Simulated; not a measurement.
The numbers below are computed, except where a source is named.
Pt0.25+, 77.75 electrons, occupied as [Xe] 4f14 6s(up 0.5, down 0.5) 5d(up 4.5, down 4.25) (fractional occupations, a model configuration). Level of theory: scalar-relativistic Kohn-Sham, r2SCAN, spin-polarised, spherical densities, finite nucleus; meta-GGA in the generalised Kohn-Sham scheme; Fermi nuclear charge, rms radius 5.427 fm (a radial shooting solver on a logarithmic mesh with Libxc functionals).

Radial electron density D(r) = 4 pi r^2 rho(r):

r (bohr)  D(r) (e/bohr)    spin D(r)
0.001016          10.01  -0.00000187
0.001183          12.53  -0.00000234
0.001377          15.61  -0.00000291
0.001603          19.34  -0.00000361
0.001866          23.83  -0.00000446
0.002172          29.16  -0.00000547
0.002529          35.39  -0.00000669
0.002944          42.56  -0.00000813
0.003427          50.63  -0.00000985
0.00399           59.50   -0.0000119
0.004645          68.92   -0.0000143
0.005407          78.52   -0.0000174
0.006295          87.77   -0.0000211
0.007328          96.02   -0.0000261
0.008531          102.5   -0.0000327
0.009931          106.7   -0.0000416
0.01156           107.9   -0.0000534
0.01346           106.4   -0.0000682
0.01567           102.7   -0.0000840
0.01824           98.48   -0.0000944
0.02124           95.75   -0.0000834
0.02472           96.84   -0.0000175
0.02878           103.3     0.000166
0.03351           114.9     0.000573
0.03901           129.1      0.00136
0.04541           141.1      0.00274
0.05286           145.9      0.00490
0.06154           141.0      0.00794
0.07164           128.9       0.0117
0.08407           116.4       0.0157
0.09788           113.1       0.0182
0.1139            120.7       0.0179
0.1326            131.9       0.0137
0.1544            134.3      0.00652
0.1798            120.5    -0.000122
0.2093            96.23     -0.00104
0.2436            76.72      0.00724
0.2836            73.07       0.0226
0.3302            81.42       0.0355
0.3844            87.11       0.0355
0.4475            79.75       0.0205
0.521             61.59      0.00191
0.6065            42.44     -0.00136
0.7061            29.52       0.0245
0.822             23.26       0.0765
0.9569            20.04        0.137
1.114             16.86        0.180
1.297             13.04        0.193
1.51              9.263        0.174
1.758             6.202        0.136
2.046             4.012       0.0922
2.382             2.522       0.0540
2.773             1.517       0.0267
3.228            0.8494       0.0104
3.758            0.4294      0.00262
4.375            0.1904    -0.000106
5.093           0.07201    -0.000539
5.93            0.02258    -0.000330
6.903          0.005703    -0.000126
8.036          0.001124   -0.0000334
9.355         0.0001672  -0.00000634

D(r) has 4 maxima, at r = 0.0115, 0.0529, 0.147, 0.384 bohr, and minima at 0.0221, 0.0948, 0.270 bohr, inside which lie 1.88, 11.03, 29.89 electrons.

Run time: the calculation behind this took 0.28 s (wall time) on one thread (processor not recorded).
